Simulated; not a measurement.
`C=C[CH2][SnH2][F]` + `OC(F)(F)F` → `[F][SnH2][O]C(F)(F)F` + `C=CC`  (ligand exchange at the Sn–C bond)

Isolated molecules relaxed with PBE0-D4/def2-TZVP; ΔE leaves out vibrations. CCSD(T)/CBS is the MP2 limit (def2-TZVPP, def2-QZVPP) plus CCSD(T) − MP2 in def2-TZVPP, frozen cores. DFT in def2-TZVPP. B3LYP here is the variant with VWN-RPA as its local correlation; programs differ in this. def2 core potentials past Kr. For Sn outer-core shells are correlated without core-valence functions, which leaves a few kJ/mol of doubt a bond. One conformer a species, not always the lowest.

```
               species  B3LYP-D4 energy (Eh)
   `C=C[CH2][SnH2][F]`            -432.85361
           `OC(F)(F)F`            -413.66675
`[F][SnH2][O]C(F)(F)F`            -728.57422
                `C=CC`            -117.96675
```

Q: Work out ΔE.

A: ΔE = (-728.57422) + (-117.96675) − (-432.85361) − (-413.66675) = -0.02061 Eh = -54.1 kJ/mol. CCSD(T)/CBS gives -51.0 kJ/mol.

Largest T1 diagnostic among the species: 0.013.

In def2-TZVPP, CCSD(T) changes the Hartree–Fock value by +15.8 kJ/mol (the triples alone add +1.2 kJ/mol) and MP2 changes it by +19.8 kJ/mol.

Wall times of runs on species here (6 to 12 atoms): PBE0-D4/def2-TZVPP single point (4 runs), 1.2 to 6.5 s each; PBE0-D4/def2-TZVP vibrational analysis (3 runs), 38 s to 3.5 min each. They ran on 2 to 4 threads of AMD EPYC 7R13 or Arm Neoverse V2 (where recorded). Some hosts were shared, and the program was a development build.
